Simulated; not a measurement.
The numbers below are computed, except where a source is named.
Db IV, configuration [Hg] 5f14 6p5.5 6d2 7p0.5 (fractional occupations, a model configuration).

Level of theory: scalar-relativistic Kohn-Sham, r2SCAN, spin-unpolarised, spherical densities, finite nucleus; meta-GGA in the generalised Kohn-Sham scheme; Fermi nuclear charge, rms radius 5.96 fm (estimated from 0.836 A^(1/3) + 0.57 fm) (a radial shooting solver on a logarithmic mesh with Libxc functionals).

Energy parts (eV):
part                       energy
total                 -1073502.68
kinetic                1351283.34
electron-nucleus      -2795786.45
Hartree                 387388.17
exchange-correlation    -16387.74

Orbitals (lengths in bohr, moments of r in powers of bohr; <r^-3> diverges for s and p1/2):
| orbital | occ. | eigenvalue (eV) | <r^4> | <r^-3> | <1/r> | <r> |
|---|---|---|---|---|---|---|
| 1s | 2 | -161826.4 | 9.320e-08 | - | 159.7 | 0.01105 |
| 2s | 2 | -32004.65 | 0.00001185 | - | 37.75 | 0.04633 |
| 2p | 6 | -25086.78 | 0.00001276 | 85420 | 28.73 | 0.04520 |
| 3s | 2 | -8453.015 | 0.0004174 | - | 13.68 | 0.1202 |
| 3p | 6 | -6582.384 | 0.0005657 | 21900 | 11.21 | 0.1278 |
| 3d | 10 | -5282.207 | 0.0004489 | 2101 | 10.19 | 0.1173 |
| 4s | 2 | -2349.706 | 0.007923 | - | 5.989 | 0.2571 |
| 4p | 6 | -1741.100 | 0.01199 | 6172 | 5.047 | 0.2832 |
| 4d | 10 | -1243.171 | 0.01467 | 553.7 | 4.535 | 0.2925 |
| 4f | 14 | -757.0315 | 0.01417 | 128.7 | 4.185 | 0.2806 |
| 5s | 2 | -587.5927 | 0.1244 | - | 2.786 | 0.5173 |
| 5p | 6 | -390.8422 | 0.2164 | 1638 | 2.337 | 0.5904 |
| 5d | 10 | -215.5959 | 0.3978 | 126.6 | 1.980 | 0.6750 |
| 6s | 2 | -115.9062 | 2.682 | - | 1.210 | 1.109 |
| 6p | 5.5 | -67.7035 | 6.750 | 276.1 | 0.9362 | 1.385 |
| 5f | 14 | -54.6551 | 1.647 | 18.24 | 1.475 | 0.8899 |
| 7s | 0 | -29.3216 | 82.90 | - | 0.4841 | 2.624 |
| 6d | 2 | -29.1586 | 33.56 | 11.82 | 0.6314 | 2.005 |
| 7p | 0.5 | -20.0089 | 226.5 | 40.89 | 0.3674 | 3.391 |
| 7d | 0 | -11.8388 | 905.0 | 2.440 | 0.2694 | 4.763 |
| 6f | 0 | -10.2760 | 706.0 | 0.3609 | 0.2720 | 4.376 |

The highest occupied level is 7p at -20.009 eV. The configuration is held as typed, so some empty levels lie below it. The density falls to 0.001 e/bohr^3 at r = 4.02 bohr. Summed over all electrons, <r^2> = 54.66 bohr^2, which gives a Langevin (diamagnetic) susceptibility term of -43.3 x 10^-6 cm^3/mol. The electron density at the nucleus is 2.136e+07 e/bohr^3 (large components only).

Run time: the calculation behind this took 0.26 s (wall time) on one thread (processor not recorded).
